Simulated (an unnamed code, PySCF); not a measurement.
Reaction R1 + R2 → 2 P1, each structure at its B3LYP-D3(BJ)/def2-SVP stationary point, reached from a drawn start (curvature not checked).
P1, C3H10OSi (SMILES C[Si](C)(C)O) (charge 0, multiplicity 1, Z-matrix in Å and degrees):
```
Si
O 1 1.6836
H 2 0.9638 1 116.56
C 1 1.8723 2 104.99 3 180.00
H 4 1.1018 1 110.85 2 -59.87
H 4 1.1018 5 107.85 1 -121.51
H 4 1.1024 5 108.02 6 -116.52
C 1 1.8835 2 110.34 3 -60.56
H 8 1.1022 1 110.98 2 -57.93
H 8 1.1030 9 107.89 1 121.75
H 8 1.1032 9 107.80 10 115.67
C 1 1.8835 2 110.34 3 60.56
H 12 1.1022 1 110.98 2 57.93
H 12 1.1030 13 107.89 1 -121.75
H 12 1.1032 13 107.80 14 -115.67
```
R1, H2O (SMILES O) (charge 0, multiplicity 1, Z-matrix in Å and degrees):
```
O
H 1 0.9667
H 1 0.9667 2 103.09
```
R2: C6H18OSi2 (SMILES C[Si](C)(C)O[Si](C)(C)C), charge 0, multiplicity 1.

P less R. No zero-point or thermal terms. One arrangement of each flexible species, with no search for the lowest.

Cores are frozen in the correlated methods. CBS: X⁻³ extrapolation of the correlation energy, Hartree–Fock from the larger set.

The values were computed with the unnamed code; PySCF for the D3/D4 terms. Each number belongs to the level named beside it.

PBE/def2-TZVPP gives 99.0 meV for the reaction energy.

Question: Where do these levels fall relative to PBE: PBE-D3(BJ)/def2-TZVPP, r2SCAN/def2-TZVPP, B3LYP/def2-TZVPP, wB97M-V/def2-TZVPP, MP2/CBS(cc-pV(T+d)Z, cc-pV(Q+d)Z), MP2/CBS(cc-pV(T+d)Z, cc-pV(Q+d)Z) + ΔCCSD(T)/cc-pV(D+d)Z.

Answer: PBE-D3(BJ)/def2-TZVPP 107.7; r2SCAN/def2-TZVPP 73.4; B3LYP/def2-TZVPP 7.3; wB97M-V/def2-TZVPP 141.5; MP2/CBS(cc-pV(T+d)Z, cc-pV(Q+d)Z) 176.1; MP2/CBS(cc-pV(T+d)Z, cc-pV(Q+d)Z) + ΔCCSD(T)/cc-pV(D+d)Z 186.3 meV. 6 of 6 lie above PBE; the widest gap is to MP2/CBS(cc-pV(T+d)Z, cc-pV(Q+d)Z) + ΔCCSD(T)/cc-pV(D+d)Z.
